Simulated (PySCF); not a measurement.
# NMR problem set

Computed data (PySCF 2.14): shieldings: GIAO PBE0/pcSseg-1, geometry: GFN2-xTB. No solvent, rapidly exchanging positions averaged, relativity neglected, single conformer.

References, each an isolated molecule treated in the same way: $^{1}$H, $^{13}$C vs TMS. Splittings of carbon signals by F and P are missing where no couplings were computed. Where no couplings were computed, multiplicities follow the n + 1 count of equivalent neighbours, and m marks all less simple cases (inequivalent or close neighbours, rings, F or P nearby). Shifts are as computed. Against solution values, carbons near 30 ppm lie about +3 ppm off and those near 130 ppm about +5 ppm. Of 1211 compounds with measured shifts, 218 miss one by over three times the rms of a fit or turn the order of signals round; such compounds aren't used in these exercises.

Q: C₆H₆O₂P₂. $^{1}$H NMR (400 MHz, computed): δ 11.22 (m, 1H), 10.46 (m, 2H), 4.27 (s, 3H). $^{13}$C{$^{1}$H} NMR (computed): δ 201.3 (CH), 173.0 (C), 163.5 (CH), 135.1 (C), 54.8 (CH3). What is it?

A: `COC(=O)c1cpcpc1`. 5 carbon signals for 6 carbons: some carbons are equivalent by symmetry or fast rotation. Carbon types of the structure: 2 × C, 3 × CH, 1 × CH3, which accounts for all hydrogens. δC 201.3, 163.5: aromatic CH. δC 173.0: ester carbonyl carbon; it is a carbonyl in resonance with an O or N lone pair, the region of acids, esters and amides. δC 135.1: substituted aromatic carbon. δH 11.22, 10.46: hydrogen on an aromatic CH.

The data come from this structure; uniqueness wasn't tested.

Q: C₃H₆F₃PSi₂. $^{1}$H NMR (500 MHz, computed): δ 4.64 (m, 1H), 2.13 (s, 3H), 1.59 (m, 2H). $^{13}$C{$^{1}$H} NMR (computed): δ 121.1, 77.6, 6.3. Identify the compound.

A: `InChI=1S/C3H6F3PSi2/c1-2-3-8(7)9(4,5)6/h8H,7H2,1H3/t8-/m1/s1`. 3 carbon signals for 3 carbons: no two carbons are equivalent. Carbon types of the structure: 2 × C, 1 × CH3, leaving 3 H on heteroatoms. δC 121.1, 77.6: alkyne carbon. δC 6.3: propargylic methyl carbon; saturated and bonded to C and H only. δH 2.13: hydrogen on a propargylic methyl carbon. δH 1.59: hydrogen on a phosphorus bonded to Si.

The shifts were computed for this structure.

Q: C₇H₁₃FN₂. $^{1}$H NMR (400 MHz, computed): δ 6.00 (m, 1H), 3.83 (m, 1H), 3.02 (s, 3H), 2.94 (m, 1H), 2.76 (m, 1H), 1.32 (d, 3H), 1.10 (d, 3H). $^{13}$C{$^{1}$H} NMR (computed): δ 152.9 (C), 98.9 (CH), 62.5 (CH2), 42.9 (CH3), 29.4 (CH), 23.8 (CH3), 21.4 (CH3). Identify the compound.

A: SMILES N1=C(C(C)C)[C@H](F)CN1C. The formula gives 2 degrees of unsaturation (1 ring in the answer). 7 carbon signals for 7 carbons: no two carbons are equivalent. Carbon types of the structure: 1 × C, 2 × CH, 1 × CH2, 3 × CH3, which accounts for all hydrogens. δC 152.9: C=N carbon. δC 98.9: sp3 CH bonded to F; deshielded by the electronegative neighbour. δC 62.5: sp3 CH2 bonded to N; pulled downfield by the heteroatom. δC 23.8, 21.4: methyl carbon; a saturated carbon with 1 carbon neighbour and no heteroatom attached.

The shifts were computed for this structure.

Q: C₄H₁₀Si₂. $^{1}$H NMR (400 MHz, computed): δ 6.68 (m, 1H), 4.96 (m, 1H), 4.71 (m, 1H), 4.06 (s, 3H), 3.04 (m, 1H), 2.41 (m, 1H), 1.56 (m, 1H), 0.83 (m, 1H). $^{13}$C{$^{1}$H} NMR (computed): δ 147.6, 109.2, 10.4, 3.7. Give a structure.

A: SMILES [C@@]1(C=C)([SiH3])C[SiH2]1. The formula gives 2 degrees of unsaturation (1 ring in the answer). 4 carbon signals for 4 carbons: no two carbons are equivalent. Carbon types of the structure: 1 × C, 1 × CH, 2 × CH2, leaving 5 H on heteroatoms. δC 147.6: alkene CH; an sp2 carbon of a C=C bond. δC 109.2: terminal =CH2 carbon; the olefinic region. δH 6.68: hydrogen on an alkene CH; olefinic region. δH 1.56, 0.83: hydrogen on a three-membered-ring carbon; cyclopropane-type protons are shielded by the ring.

The data come from this structure; uniqueness wasn't tested.

Run times: 4 timed runs behind this (PBE0/pcSseg-1 NMR shielding; inputs of 15 to 23 atoms) took 39 to 85 s of wall time each, on one thread of Arm Neoverse N1 or Arm Neoverse V1 (where recorded). Some hosts were shared with other jobs, which can slow a run.
